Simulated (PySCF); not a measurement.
```xyz
10

C     -2.0508    -0.3860    -0.6728
C     -0.7749    -0.0058    -0.4769
Si     0.1257    -0.6365     1.0594
C      1.7991     0.2312     0.7707
H     -2.5560    -1.0506     0.0403
H     -2.6473    -0.0616    -1.5346
H     -0.3182     0.6607    -1.2242
H      2.5325     0.0574     1.5714
H      1.6579     1.3205     0.6484
H      2.2319    -0.1294    -0.1817
```

Charge 0, multiplicity 1.

Give the Mulliken and meta-Löwdin atomic charges from ωB97X-D3(BJ)/def2-TZVP // PBE0-D3(BJ)/def2-SVP run with PySCF.


| atom | Mulliken (e) | meta-Löwdin (e) |
|---|---|---|
| C1 | -0.21 | -0.17 |
| C2 | -0.27 | -0.35 |
| Si3 | 0.22 | 0.42 |
| C4 | -0.50 | -0.58 |
| H5 | 0.14 | 0.12 |
| H6 | 0.13 | 0.12 |
| H7 | 0.12 | 0.10 |
| H8 | 0.13 | 0.12 |
| H9 | 0.13 | 0.12 |
| H10 | 0.12 | 0.12 |
